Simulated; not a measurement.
Fr XLIV, 44 electrons, occupied as [Kr] 4d8 (the NIST ground configuration).

Calculated with a radial shooting solver on a logarithmic mesh with Libxc functionals: scalar-relativistic Kohn-Sham, PBE, spin-unpolarised, spherical densities, point nucleus.

Energy parts (eV):
part                       energy
total                  -628100.25
kinetic                 728582.11
electron-nucleus      -1489610.54
Hartree                 142396.14
exchange-correlation     -9467.96

Orbitals (lengths in bohr, moments of r in powers of bohr; <r^-3> diverges for s and p1/2):
orbital,occ.,eigenvalue (eV),<r>,<1/r>,<r^-3>
1s,2,-103365.3,0.01479,111.6,-
2s,2,-20501.84,0.06218,26.25,-
2p,6,-17623.61,0.05719,22.50,37610
3s,2,-6494.719,0.1593,9.786,-
3p,6,-5680.577,0.1620,8.721,9102
3d,10,-4927.938,0.1467,8.133,1058
4s,2,-2826.691,0.3267,4.587,-
4p,6,-2534.586,0.3419,4.169,2850
4d,8,-2238.760,0.3421,3.877,322.0
5s,0,-1562.531,0.5737,2.561,-
5p,0,-1435.111,0.6025,2.371,1172

The highest occupied level is 4d at -2238.8 eV. The density falls to 0.001 e/bohr^3 at r = 0.96 bohr.

Time and hardware: the run behind this took 0.13 s of wall time on one thread (processor not recorded).
